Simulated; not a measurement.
# Reading a saddle point

A first-order saddle point of CH₅BF₂S, singlet, PBE0-D4/def2-TZVP, with one imaginary mode of 1128i cm⁻¹:

B1  (0.145, -0.712, -0.389)
S2  (1.195, 0.687, -1.517)
F3  (-0.704, -1.335, -1.228)
F4  (1.010, -1.452, 0.329)
H5  (0.087, 0.724, -0.289)
C6  (-0.798, 0.272, 0.723)
H7  (2.191, 0.775, -0.621)
H8  (-1.262, -0.632, 1.129)
H9  (-0.264, 0.771, 1.532)
H10  (-1.599, 0.901, 0.331)
(Å)

Program: an electronic-structure code. Basis: def2-TZVPP and def2-QZVPP. Cores are frozen in the correlated methods. Extrapolation: Hartree–Fock as exp(−7.88 √X), correlation as X^−2.97.

**Question.** Which contacts change along the imaginary mode, and what lies on either side? (Judge from chemistry; the calculation decides.)

**Answer.** By the calculation: The step is BHSF₂ ([F][B]([F])[SH]) + CH₄ → CH₃BF₂ ([CH3][B]([F])[F]) + H₂S, with the molecules in contact on both sides. Shortening one way: B1–C6, S2–H5; lengthening the same way: B1–S2, H5–C6.
```
 pair  one side (Å)  saddle (Å)  other side (Å)
B1–C6          3.44        1.76            1.55
S2–H5          3.48        1.65            1.34
B1–S2          1.80        2.08            3.17
H5–C6          1.09        1.42            4.14
```

**Question.** Which side is lower, and how far does the saddle lie above each? (Judge from chemistry; the value comes from the calculation.)

**Answer.** By the calculation: The side with B1–S2, H5–C6 short is lower by 10.32 kcal/mol; the saddle lies 52.02 kcal/mol above it and 41.70 kcal/mol above the other (CCSD(T) at an estimated basis limit (MP2 extrapolated from triple and quadruple zeta, plus CCSD(T) − MP2 in triple zeta); electronic energies).

No T1 diagnostic of these runs exceeds 0.012.

Labels in which every atom is bracketed show which atoms are joined, not bond orders.

For scale, one of the runs: CCSD(T)/def2-TZVPP, 236 basis functions, launched by `dft run in.yaml --threads 4 --pin off --events-out ev --progress --plain --max-ram 9574MiB`. Time: 2.5 min of wall clock on 4 CPU threads of an Intel Xeon; the host was shared. Peak host memory: 4.6 GiB.
